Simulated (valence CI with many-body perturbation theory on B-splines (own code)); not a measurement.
**Rf71+: calculated level list**

Computed by configuration interaction combined with many-body perturbation theory (CI+MBPT): five valence electrons over a frozen Dirac-Fock core [Ar] 3d10, a basis of 9 s, 9 p, 8 d, 6 f, 3 g, 1 h functions for each j, with the one-electron correlation potential Σ1, the two-electron term Σ2, the three-electron term Σ3, Breit, model QED; selected CI, second order for the rest (own B-spline code, finite nucleus).

The last digits are not significant, and no measured levels were compared; by estimate large intervals hold to a few tenths of a per cent, small ones and those within an open d or f shell to about a per cent. Among the levels kept, up to 550 cm⁻¹ of a level comes from second order outside the variational space, and about a tenth of that is noise between levels of different J, which matters for small intervals.

Levels 1 to 45 of 60, with energies above the lowest level, (4s^2 4p1/2^2 4p3/2) J=3/2. "Leading %" is the weight of the configuration and term that name the level; weights of strongly mixed levels are sums over their largest components and can fall short. In the jj column 3d3/2^4 stands for four electrons in 3d with j = 3/2. Lifetimes count E1, E2, E3, M1 and M2 decay at the calculated energies, and are blank where another channel may lead or the interval is too uncertain; long ones can be off by a factor of two.

| No. | Configuration | Term | J | E (Ry) | Leading % | Leading jj | g | Lifetime |
| --- | --- | --- | --- | --- | --- | --- | --- | --- |
| 1 | 4s²4p³ | ²P° | 3/2 | 0.000 | 49 | 4s^2 4p1/2^2 4p3/2 (100 %) | 1.329 |  |
| 2 | 4s²4p²4d | ²D | 3/2 | 19.594 | 43 | 4s^2 4p1/2^2 4d3/2 (100 %) | 0.783 | 15.7 ps |
| 3 | 4s²4p²4d | ²D | 5/2 | 29.163 | 36 | 4s^2 4p1/2^2 4d5/2 (100 %) | 1.192 | 725 fs |
| 4 | 4s²4p³ | ⁴S° | 3/2 | 44.400 | 55 | 4s^2 4p1/2 4p3/2^2 (100 %) | 1.456 | 501 ps |
| 5 | 4s²4p³ | ²D° | 5/2 | 44.984 | 99 | 4s^2 4p1/2 4p3/2^2 (99 %) | 1.186 | 851 ps |
| 6 | 4s²4p³ | ²P° | 1/2 | 45.833 | 100 | 4s^2 4p1/2 4p3/2^2 (100 %) | 0.648 | 768 ps |
| 7 | 4s²4p²4f | ²F° | 5/2 | 50.300 | 41 | 4s^2 4p1/2^2 4f5/2 (99 %) | 0.846 | 894 fs |
| 8 | 4s²4p²4f | ²F° | 7/2 | 53.294 | 37 | 4s^2 4p1/2^2 4f7/2 (100 %) | 1.134 | 1.75 ps |
| 9 | 4s4p⁴ | ⁴P | 5/2 | 58.231 | 67 | 4s 4p1/2^2 4p3/2^2 (97 %) | 1.457 | 423 fs |
| 10 | 4s4p⁴ | ²S | 1/2 | 60.062 | 62 | 4s 4p1/2^2 4p3/2^2 (94 %) | 2.011 | 171 fs |
| 11 | 4s4p⁴ | ²P | 3/2 | 60.187 | 47 | 4s 4p1/2^2 4p3/2^2 (89 %) | 1.177 | 92.9 fs |
| 12 | 4s²4p²4d | ⁴F | 5/2 | 63.836 | 46 | 4s^2 4p1/2 4p3/2 4d3/2 (99 %) | 0.959 | 21.2 ps |
| 13 | 4s²4p²4d | ⁴F | 3/2 | 63.958 | 40 | 4s^2 4p1/2 4p3/2 4d3/2 (98 %) | 0.888 | 929 fs |
| 14 | 4s²4p²4d | ⁴D | 1/2 | 63.960 | 80 | 4s^2 4p1/2 4p3/2 4d3/2 (99 %) | 0.191 | 21.9 ps |
| 15 | 4s²4p²4d | ²G | 7/2 | 64.494 | 56 | 4s^2 4p1/2 4p3/2 4d3/2 (99 %) | 1.009 | 84.8 ps |
| 16 | 4s²4p²4d | ²D | 5/2 | 66.276 | 38 | 4s^2 4p1/2 4p3/2 4d3/2 (98 %) | 1.139 | 47.5 fs |
| 17 | 4s²4p²4d | ²D | 3/2 | 66.579 | 36 | 4s^2 4p1/2 4p3/2 4d3/2 (91 %) | 1.186 | 32.2 fs |
| 18 | 4s²4p²4d | ²P | 1/2 | 66.658 | 39 | 4s^2 4p1/2 4p3/2 4d3/2 (95 %) | 1.673 | 41.0 fs |
| 19 | 4s²4p²4d | ⁴D | 7/2 | 72.469 | 48 | 4s^2 4p1/2 4p3/2 4d5/2 (100 %) | 1.304 | 227 ps |
| 20 | 4s²4p²4d | ²G | 9/2 | 73.173 | 65 | 4s^2 4p1/2 4p3/2 4d5/2 (100 %) | 1.176 | 2.43 ns |
| 21 | 4s²4p²4d | ²P | 3/2 | 73.333 | 48 | 4s^2 4p1/2 4p3/2 4d5/2 (99 %) | 1.321 | 963 fs |
| 22 | 4s²4p²4d | ²F | 5/2 | 73.562 | 39 | 4s^2 4p1/2 4p3/2 4d5/2 (99 %) | 1.104 | 1.02 ps |
| 23 | 4s²4p²4d | ⁴P | 5/2 | 74.629 | 41 | 4s^2 4p1/2 4p3/2 4d5/2 (98 %) | 1.293 | 328 fs |
| 24 | 4s²4p²4d | ²F | 7/2 | 74.849 | 67 | 4s^2 4p1/2 4p3/2 4d5/2 (99 %) | 1.134 | 402 fs |
| 25 | 4s²4p²4d | ²D | 3/2 | 75.158 | 60 | 4s^2 4p1/2 4p3/2 4d5/2 (99 %) | 0.936 | 596 fs |
| 26 | 4s²4p²4d | ²P | 1/2 | 75.299 | 55 | 4s^2 4p1/2 4p3/2 4d5/2 (98 %) | 1.216 | 487 fs |
| 27 | 4s4p³4d | ⁴D° | 5/2 | 77.590 | 29 | 4s 4p1/2^2 4p3/2 4d3/2 (98 %) | 1.239 | 5.99 ps |
| 28 | 4s4p³4d | ⁴D° | 3/2 | 77.653 | 29 | 4s 4p1/2^2 4p3/2 4d3/2 (98 %) | 1.243 | 1.82 ps |
| 29 | 4s4p³4d | ⁴P° | 1/2 | 77.701 | 48 | 4s 4p1/2^2 4p3/2 4d3/2 (99 %) | 2.284 | 8.01 ps |
| 30 | 4s4p³4d | ²F° | 7/2 | 78.251 | 26 | 4s 4p1/2^2 4p3/2 4d3/2 (98 %) | 1.216 | 5.88 ps |
| 31 | 4s4p³4d | ²D° | 3/2 | 79.345 | 34 | 4s 4p1/2^2 4p3/2 4d3/2 (92 %) | 1.005 | 168 fs |
| 32 | 4s4p³4d | ²F° | 5/2 | 79.895 | 36 | 4s 4p1/2^2 4p3/2 4d3/2 (95 %) | 0.924 | 84.5 fs |
| 33 | 4s4p³4d | ⁴D° | 1/2 | 79.985 | 44 | 4s 4p1/2^2 4p3/2 4d3/2 (95 %) | 0.541 | 104 fs |
| 34 | 4s²4p4d² | ⁴G° | 5/2 | 83.909 | 48 | 4s^2 4p1/2 4d3/2^2 (95 %) | 0.758 | 118 fs |
| 35 | 4s4p³4d | ⁴F° | 9/2 | 86.060 | 51 | 4s 4p1/2^2 4p3/2 4d5/2 (98 %) | 1.330 | 13.7 ps |
| 36 | 4s²4p4d² | ²P° | 1/2 | 86.126 | 47 | 4s^2 4p1/2 4d3/2^2 (95 %) | 0.642 | 49.2 fs |
| 37 | 4s²4p4d² | ²D° | 3/2 | 86.649 | 39 | 4s^2 4p1/2 4d3/2^2 (92 %) | 0.807 | 26.8 fs |
| 38 | 4s4p³4d | ²D° | 5/2 | 87.214 | 29 | 4s 4p1/2^2 4p3/2 4d5/2 (98 %) | 1.363 | 383 fs |
| 39 | 4s4p³4d | ⁴D° | 7/2 | 87.770 | 31 | 4s 4p1/2^2 4p3/2 4d5/2 (96 %) | 1.257 | 502 fs |
| 40 | 4s4p³4d | ²D° | 3/2 | 87.966 | 37 | 4s 4p1/2^2 4p3/2 4d5/2 (94 %) | 1.109 | 322 fs |
| 41 | 4s4p³4d | ⁴D° | 7/2 | 88.538 | 32 | 4s 4p1/2^2 4p3/2 4d5/2 (93 %) | 1.206 | 120 fs |
| 42 | 4s4p³4d | ²P° | 1/2 | 89.199 | 49 | 4s 4p1/2^2 4p3/2 4d5/2 (98 %) | 0.720 | 565 fs |
| 43 | 4s4p³4d | ²P° | 3/2 | 89.457 | 31 | 4s 4p1/2^2 4p3/2 4d5/2 (93 %) | 1.328 | 121 fs |
| 44 | 4s4p³4d | ²D° | 5/2 | 89.748 | 34 | 4s 4p1/2^2 4p3/2 4d5/2 (92 %) | 1.104 | 118 fs |
| 45 | 4s²4p³ | ²P° | 3/2 | 90.308 | 50 | 4s^2 4p3/2^3 (98 %) | 1.312 | 54.6 ps |

The ionisation energy to 4s²4p² ³P0 of the next ion comes out as 5393.2 eV (NIST: 5390 ± 60 eV (theoretical)). All 60 levels together are meant to be complete up to 96.466 Ry.

Timing: the calculation behind this took 4.1 min (wall time) on one thread of Arm Neoverse V1. The host was shared with other jobs, which can slow a run.
